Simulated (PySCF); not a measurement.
Atomic charges against the basis set

Species: C3H9Cl3Si2.
Bonds: C1–Si2, Si2–C3, Si2–Cl4, Si2–Si5, Si5–C6, Si5–Cl7, Si5–Cl8. Hydrogens: H9, H10, H11 on C1; H12, H13, H14 on C3; H15, H16, H17 on C6.

PBE0 throughout (PySCF), one geometry, spherical d and f functions. Geometry: PBE0-D3(BJ)/def2-SVP, one conformer, isolated molecule. Atoms taken as equivalent share a column and are averaged. The first 7 of 8 kinds of atom are listed.

Mulliken charges (e):

```csv
basis,functions,C1/C3,Si2,Cl4,Si5,C6,Cl7/Cl8,H9 (×6)
STO-3G,69,-0.397,+0.677,-0.358,+0.688,-0.395,-0.332,+0.092
pcSseg-0,110,-1.159,+1.048,-0.353,+0.905,-1.158,-0.333,+0.280
6-31G,110,-0.816,+0.695,-0.287,+0.535,-0.813,-0.251,+0.219
6-31G*,150,-0.762,+0.574,-0.279,+0.503,-0.757,-0.246,+0.216
cc-pVDZ,177,-0.244,+0.313,-0.262,+0.403,-0.240,-0.233,+0.080
def2-SVP,177,-0.319,+0.428,-0.287,+0.533,-0.320,-0.260,+0.087
pcSseg-1,216,-0.604,+0.624,-0.345,+0.701,-0.601,-0.317,+0.160
aug-cc-pVDZ,285,+0.483,+1.532,-0.636,+1.260,+0.422,-0.530,-0.293
"6-311+G(2d,p)",310,-0.717,+0.617,-0.205,+0.447,-0.678,-0.188,+0.180
```

IAO charges (e):

| basis | functions | C1/C3 | Si2 | Cl4 | Si5 | C6 | Cl7/Cl8 | H9 (×6) |
| --- | --- | --- | --- | --- | --- | --- | --- | --- |
| STO-3G | 69 | -0.630 | +0.736 | -0.294 | +0.666 | -0.631 | -0.275 | +0.146 |
| pcSseg-0 | 110 | -0.710 | +0.726 | -0.301 | +0.673 | -0.716 | -0.277 | +0.175 |
| 6-31G | 110 | -0.708 | +0.732 | -0.315 | +0.680 | -0.712 | -0.288 | +0.176 |
| 6-31G* | 150 | -0.712 | +0.817 | -0.339 | +0.791 | -0.719 | -0.319 | +0.166 |
| cc-pVDZ | 177 | -0.710 | +0.821 | -0.337 | +0.798 | -0.716 | -0.318 | +0.164 |
| def2-SVP | 177 | -0.704 | +0.822 | -0.332 | +0.799 | -0.711 | -0.315 | +0.160 |
| pcSseg-1 | 216 | -0.716 | +0.831 | -0.339 | +0.804 | -0.722 | -0.320 | +0.164 |
| aug-cc-pVDZ | 285 | -0.722 | +0.828 | -0.342 | +0.805 | -0.727 | -0.323 | +0.167 |
| 6-311+G(2d,p) | 310 | -0.732 | +0.845 | -0.343 | +0.818 | -0.738 | -0.324 | +0.168 |

Hirshfeld charges (e):

```json
{"basis": "STO-3G", "functions": "69", "C1/C3": "-0.117", "Si2": "+0.453", "Cl4": "-0.300", "Si5": "+0.519", "C6": "-0.110", "Cl7/Cl8": "-0.278", "H9 (×6)": "+0.024"}
{"basis": "pcSseg-0", "functions": "110", "C1/C3": "-0.197", "Si2": "+0.329", "Cl4": "-0.169", "Si5": "+0.318", "C6": "-0.196", "Cl7/Cl8": "-0.153", "H9 (×6)": "+0.045"}
{"basis": "6-31G", "functions": "110", "C1/C3": "-0.189", "Si2": "+0.288", "Cl4": "-0.175", "Si5": "+0.278", "C6": "-0.186", "Cl7/Cl8": "-0.155", "H9 (×6)": "+0.052"}
{"basis": "6-31G*", "functions": "150", "C1/C3": "-0.189", "Si2": "+0.273", "Cl4": "-0.165", "Si5": "+0.267", "C6": "-0.186", "Cl7/Cl8": "-0.146", "H9 (×6)": "+0.052"}
{"basis": "cc-pVDZ", "functions": "177", "C1/C3": "-0.203", "Si2": "+0.298", "Cl4": "-0.152", "Si5": "+0.284", "C6": "-0.202", "Cl7/Cl8": "-0.136", "H9 (×6)": "+0.048"}
{"basis": "def2-SVP", "functions": "177", "C1/C3": "-0.209", "Si2": "+0.300", "Cl4": "-0.141", "Si5": "+0.281", "C6": "-0.209", "Cl7/Cl8": "-0.126", "H9 (×6)": "+0.048"}
{"basis": "pcSseg-1", "functions": "216", "C1/C3": "-0.212", "Si2": "+0.312", "Cl4": "-0.149", "Si5": "+0.299", "C6": "-0.212", "Cl7/Cl8": "-0.134", "H9 (×6)": "+0.048"}
{"basis": "aug-cc-pVDZ", "functions": "285", "C1/C3": "-0.221", "Si2": "+0.305", "Cl4": "-0.138", "Si5": "+0.291", "C6": "-0.222", "Cl7/Cl8": "-0.126", "H9 (×6)": "+0.050"}
{"basis": "6-311+G(2d,p)", "functions": "310", "C1/C3": "-0.212", "Si2": "+0.295", "Cl4": "-0.139", "Si5": "+0.280", "C6": "-0.212", "Cl7/Cl8": "-0.126", "H9 (×6)": "+0.049"}
```

Some averages cover members that differ in this geometry, most widely: H9 (×6), Mulliken in aug-cc-pVDZ -0.355 to -0.211; C1/C3, Mulliken in 6-311+G(2d,p) -0.738 to -0.697; Cl7/Cl8, Mulliken in 6-311+G(2d,p) -0.207 to -0.168 e.

Q: Which scheme is steadiest as the basis changes?

A: Largest range over the bases for any column: IAO 0.15 e, Hirshfeld 0.25 e, Mulliken 1.64 e. IAO charges move least and Mulliken charges most, counted in e. Without the minimal STO-3G basis the ranges are IAO 0.15, Hirshfeld 0.06, Mulliken 1.64 e.

Q: How much do the charges still move between the two largest bases, aug-cc-pVDZ and 6-311+G(2d,p)?

A: At most, over all atoms: Mulliken 1.230 e, IAO 0.017 e, Hirshfeld 0.011 e.

Q: What do the same runs give for the total energy, the frontier levels and the dipole moment?

A: 
```tsv
basis	energy (Eh)	HOMO (eV)	LUMO (eV)	μ (D)
STO-3G	-2055.6537	-6.08	2.67	2.62
pcSseg-0	-2076.1447	-8.18	-0.79	2.42
6-31G	-2078.4404	-8.01	-0.54	2.66
6-31G*	-2078.5885	-7.72	-0.23	2.13
cc-pVDZ	-2078.6983	-7.62	-0.12	1.92
def2-SVP	-2077.9881	-7.58	-0.03	1.76
pcSseg-1	-2078.5939	-7.87	-0.36	1.99
aug-cc-pVDZ	-2078.7189	-7.71	-0.41	1.86
6-311+G(2d,p)	-2078.7833	-7.74	-0.46	1.83
```

The dipole is fixed by the density alone, so its range of 0.90 D shows that the density itself changes with the basis, not only its division among atoms.

Run times: 9 timed runs behind this (inputs of 17 atoms) needed 6.7 to 71 s of wall time each (median 29 s), on one thread (processor not recorded). Among them: PBE0/STO-3G NMR shielding, 6.7 s; PBE0/pcSseg-0 NMR shielding, 15 s; PBE0/6-31G* NMR shielding, 20 s; PBE0/cc-pVDZ NMR shielding, 33 s; PBE0/pcSseg-1 NMR shielding, 58 s; PBE0/aug-cc-pVDZ NMR shielding, 71 s. Each time covers all that its run computed.
